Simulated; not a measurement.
Reaction (ligand exchange at the Si–C bond): `FB(F)C[SiH3]` + `[SiH3][GaH][SH]` → `[SiH3][S][GaH][SiH3]` + `CB(F)F`

Calculated with an electronic-structure code (gas phase, PBE0-D4/def2-TZVP geometries, no zero-point term in ΔE). CBS: MP2 limit from def2 TZ/QZ plus the TZ coupled-cluster correction, frozen cores. DFT in def2-TZVPP. For Ga outer-core shells are correlated without core-valence functions, which leaves a few kJ/mol of doubt a bond. Scalar relativity is left out up to krypton. One conformer a species, not always the lowest.

| species | ωB97X-V energy (Eh) |
| --- | --- |
| `FB(F)C[SiH3]` | -555.27318 |
| `[SiH3][GaH][SH]` | -2615.31100 |
| `[SiH3][S][GaH][SiH3]` | -2905.99167 |
| `CB(F)F` | -264.61295 |

Task: Work out ΔE.

Result: ΔE = (-2905.99167) + (-264.61295) − (-555.27318) − (-2615.31100) = -0.02044 Eh = -53.7 kJ/mol. CCSD(T)/CBS gives -56.8 kJ/mol.

Largest T1 diagnostic among the species: 0.014.

The D4 term adds −3.3 kJ/mol with B3LYP and −1.7 kJ/mol with PBE0; it sums over pairs of atoms, weighted by their polarisabilities, and B3LYP, whose exchange is more repulsive, gets the larger term.

B3LYP here is the variant with VWN-RPA as its local correlation; programs differ in this.

Wall-clock times of runs on species here (7 to 11 atoms): PBE0-D4/def2-TZVPP single point (4 runs), 1.1 to 4 s each; PBE0-D4/def2-TZVP vibrational analysis (3 runs), 33 s to 2.5 min each. They ran on 2 to 4 threads of various Arm Neoverse and Intel Xeon processors. The hosts were shared with other jobs. The program was a development build.
